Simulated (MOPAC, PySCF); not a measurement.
[W(OH)4(CH3)2], neutral singlet in the gas phase. 

Cartesian coordinates (Å):
```xyz
17

W      0.2201    -0.6476     0.2714
O     -0.4450    -2.3072    -0.4070
H     -1.4203    -2.3241    -0.5345
O      0.6279    -0.8549     2.1177
H      1.0437    -0.2103     2.7224
O      2.0724    -0.9695    -0.1362
H      2.4943    -0.8508    -1.0069
O     -1.7461    -0.4179     0.1078
H     -2.0736     0.4798     0.3045
C     -0.0570     1.4270     0.9893
H     -0.5381     2.1239     0.2743
H      0.9801     1.8043     1.1594
H     -0.5980     1.4727     1.9585
C      0.4260     0.5132    -1.5706
H      1.2510     1.2522    -1.5368
H     -0.5119     1.0360    -1.8385
H      0.6438    -0.2326    -2.3694
```
Charge 0, spin multiplicity 1.

All levels are single points at this geometry (BP86-D3(BJ)/def2-SVP); Pople sets use spherical d functions. Orbital energies aren't observables, and empty levels follow the basis.

| level | HOMO (eV) | LUMO (eV) | gap (eV) | dipole (D) | vertical IE, Delta-SCF (eV) |
|---|---|---|---|---|---|
| TPSSh-D3(BJ)/def2-TZVP in PySCF | -6.83 | -2.57 | 4.26 | 2.07 | – |
| BP86/6-31G* (LANL2DZ on W) in PySCF | -6.12 | -2.90 | 3.22 | 2.27 | – |
| PBE/6-31G* (LANL2DZ on W) in PySCF | -6.02 | -2.79 | 3.23 | 2.27 | 8.80 |
| SVWN5/6-31G* (LANL2DZ on W) in PySCF | -6.12 | -2.93 | 3.19 | 2.44 | 8.94 |
| HF/6-31G* (LANL2DZ on W) in PySCF | -10.94 | 1.18 | 12.12 | 3.45 | 9.38 |
| PM6 in MOPAC | -8.29 | 0.91 | 9.20 | 2.52 | – |
